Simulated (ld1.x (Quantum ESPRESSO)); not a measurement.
Logarithmic derivatives: Pd, PAW

* Element: palladium
* Generator: ld1.x (Quantum ESPRESSO) 7.5
* Type: PAW
* Functional: LDA (PZ)
* Relativity: scalar-relativistic
* Frozen core: [Ar] 3d10
* Valence charge: 18
* Reference configuration: 4s2 4p6 4d10 5s0 5p0
* Partial waves: 4s (bound): rcut 1.25, rcutus 1.40 bohr; 5s (bound, empty): rcut 1.25, rcutus 1.40 bohr; 4p (bound): rcut 1.70, rcutus 1.80 bohr; 5p (bound, empty): rcut 1.70, rcutus 1.80 bohr; 4d (bound): rcut 1.70, rcutus 1.95 bohr; 4d channel at 1.35 Ry: rcut 1.70, rcutus 1.95 bohr
* Local potential: all-electron potential smoothed inside 1.05 bohr (lloc = -1)
* Core correction: Bessel-smoothed model core inside 0.80 bohr
* Augmentation charge: PSQ, inside the norm-conserving radii

The phase is arctan(r·u′/u) with u = r·R(r), unwrapped; energies in Ry, scanned from -8 to 5 Ry. A pole is an energy at which the radial function vanishes at the test radius. The pseudo phase is shifted by a multiple of π to meet the all-electron one at the reference energy, and phase errors are pseudo minus all-electron; the curves can meet again beyond the range given. Levels narrower than the energy grid can be missing from the lists of poles.

```
channel  radius (bohr)  reference energy (Ry)  poles, all-electron       poles, pseudo  unbroken range about the reference energy with phases within 0.05 rad  phase error 1 Ry above the reference energy (rad)
      s           2.15                  -0.27          -6.21, 4.80         -6.21, 3.93                                                              below 3.4                                             +0.002
      p           2.15                  -0.03                -3.60  -5.43, -3.61, 4.55                                                            -3.9 to 1.1                                             -0.026
      d           2.15                  -0.32                 0.41          0.40, 3.35                                                              below 2.4                                             -0.002
```

The ghost test of this file was not conclusive. Its overlap operator is not positive definite in a basis up to 400 Ry (lowest eigenvalue s -0.37, p -0.37, d -0.55), so the file is unfit for use: the generalised eigenproblem breaks down once the basis is large enough, and its test numbers describe a broken file.

Phases in the d channel:

| E (Ry) | all-electron | pseudo |
| --- | --- | --- |
| -8.00 | 1.407 | 1.394 |
| -7.52 | 1.402 | 1.389 |
| -7.04 | 1.396 | 1.383 |
| -6.56 | 1.389 | 1.377 |
| -6.08 | 1.382 | 1.369 |
| -5.60 | 1.374 | 1.361 |
| -5.12 | 1.365 | 1.351 |
| -4.64 | 1.354 | 1.340 |
| -4.16 | 1.341 | 1.327 |
| -3.68 | 1.324 | 1.311 |
| -3.20 | 1.304 | 1.290 |
| -2.72 | 1.276 | 1.262 |
| -2.24 | 1.236 | 1.222 |
| -1.76 | 1.171 | 1.157 |
| -1.28 | 1.038 | 1.023 |
| -0.80 | 0.593 | 0.578 |
| -0.32 | -0.939 | -0.939 |
| 0.16 | -1.474 | -1.476 |
| 0.64 | -1.633 | -1.635 |
| 1.12 | -1.721 | -1.722 |
| 1.60 | -1.792 | -1.793 |
| 2.08 | -1.865 | -1.879 |
| 2.56 | -1.957 | -2.077 |
| 3.04 | -2.095 | -4.117 |
| 3.52 | -2.336 | -4.800 |
| 4.00 | -2.814 | -4.929 |
| 4.48 | -3.529 | -5.014 |
| 4.96 | -4.032 | -5.096 |

The calculation behind this took 1.6 s (wall time) on one thread (processor not recorded).
